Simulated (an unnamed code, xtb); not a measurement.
C5H7N3S: which of two isomers lies lower

Structure a is `[H]/N=C\[C@H](S)n1ccnc1`, a singlet and structure b is `CC/C=N\c1cnsn1`, a singlet. Both are isolated molecules in the gas phase, relaxed with PBE-D3(BJ)/def2-SVP, each in the lowest conformer that the search found.

a (Å):

```xyz
16

C    -1.3348    0.8513   -1.8724
C    -0.3772   -0.2608   -1.4252
C    -1.0470    0.0247    0.9950
C    -0.3317   -0.0353    2.1794
C     1.1131   -0.3283    0.6178
N    -2.3266    0.7613   -2.6633
N    -0.1050   -0.1584   -0.0095
N     1.0069   -0.2529    1.9300
S    -0.9062   -1.9504   -1.9640
H    -2.4129   -0.2331   -2.9711
H    -1.0763    1.8422   -1.4359
H     0.5872   -0.1129   -1.9583
H    -1.9632   -2.0171   -1.1054
H    -2.1062    0.1912    0.7702
H    -0.7169    0.0772    3.2008
H     2.0328   -0.5068    0.0437
```

b (Å):

```xyz
16

C    -0.8418    0.6803    2.1945
C    -0.9553    0.6504    0.6589
C     0.3855    0.8332    0.0020
C     0.9270   -1.4165   -0.4322
C     1.3014   -2.3139   -1.5061
N     1.1770   -0.0546   -0.4899
N     1.0668   -3.5927   -1.2677
N     0.4133   -2.0523    0.6305
S     0.4247   -3.6806    0.2765
H    -0.3544    1.6102    2.5524
H    -0.2477   -0.1861    2.5439
H    -1.8468    0.6252    2.6580
H    -1.4093   -0.3103    0.3435
H    -1.6151    1.4777    0.3192
H     0.7569    1.8800   -0.0544
H     1.7460   -1.9896   -2.4588
```

Which of the two would you expect CCSD(T)/def2-SVP + ΔMP2/def2-TZVPP electronic energies to favour?

Not settled: CCSD(T)/def2-SVP + ΔMP2/def2-TZVPP gives E(b) − E(a) = −0.177 eV, but this leans on the basis-set step: CCSD(T) alone gives +0.196 eV.

Level by level:

```json
{"level": "GFN2-xTB", "geometry": "GFN2-xTB", "E(b) − E(a) (eV)": "−0.399", "departure from the last row (eV)": "−0.222", "job, with rough time for the two": "optimisation"}
{"level": "HF/STO-3G", "geometry": "GFN2-xTB", "E(b) − E(a) (eV)": "−0.457", "departure from the last row (eV)": "−0.280", "job, with rough time for the two": "single point, 0.62 s"}
{"level": "r2SCAN-D4/def2-SVP", "geometry": "GFN2-xTB", "E(b) − E(a) (eV)": "+0.033", "departure from the last row (eV)": "+0.210", "job, with rough time for the two": "single point, 6.6 s"}
{"level": "PBE-D3(BJ)/def2-SVP", "geometry": "PBE-D3(BJ)/def2-SVP", "E(b) − E(a) (eV)": "+0.014", "departure from the last row (eV)": "+0.191", "job, with rough time for the two": "optimisation, 53 s"}
{"level": "HF/def2-SVP", "geometry": "PBE-D3(BJ)/def2-SVP", "E(b) − E(a) (eV)": "+0.464", "departure from the last row (eV)": "+0.641", "job, with rough time for the two": "part of the CCSD(T) run"}
{"level": "MP2/def2-SVP", "geometry": "PBE-D3(BJ)/def2-SVP", "E(b) − E(a) (eV)": "+0.150", "departure from the last row (eV)": "+0.327", "job, with rough time for the two": "part of the CCSD(T) run"}
{"level": "CCSD(T)/def2-SVP", "geometry": "PBE-D3(BJ)/def2-SVP", "E(b) − E(a) (eV)": "+0.196", "departure from the last row (eV)": "+0.373", "job, with rough time for the two": "single point"}
{"level": "CCSD(T)/def2-SVP + ΔMP2/def2-TZVPP", "geometry": "PBE-D3(BJ)/def2-SVP", "E(b) − E(a) (eV)": "−0.177", "departure from the last row (eV)": "", "job, with rough time for the two": "single point, 3.5 min"}
```

As drawn, b has 1 C–C, 2 N∷S, 2 C–H in place of 1 N–H, 1 C–S, 2 C∷N, 1 S–H (∷ is an aromatic bond).

r2SCAN-D4/def2-SVP, HF/def2-SVP, MP2/def2-SVP, CCSD(T)/def2-SVP put the two in the other order. PBE-D3(BJ)/def2-SVP finds them nearly level. The largest departure from CCSD(T)/def2-SVP + ΔMP2/def2-TZVPP is that of HF/def2-SVP, 0.641 eV. The last row adds to CCSD(T) the change of the MP2 difference between the two basis sets, here −0.373 eV, a large step that makes the value less sure.

With thermal terms from frequencies at re-optimised GFN2-xTB minima (ideal gas, soft modes damped towards free rotors, one conformer each, 298.15 K, 1 atm): the zero-point term adds +0.085 eV; ΔH is −0.097 and ΔG −0.088 eV.

The correlated steps freeze 13 core orbitals. Mirror images aren't counted in ΔG. Codes used: unnamed code, xtb 6.7.1; the last row on 4 threads of Arm Neoverse V1 on a shared host.
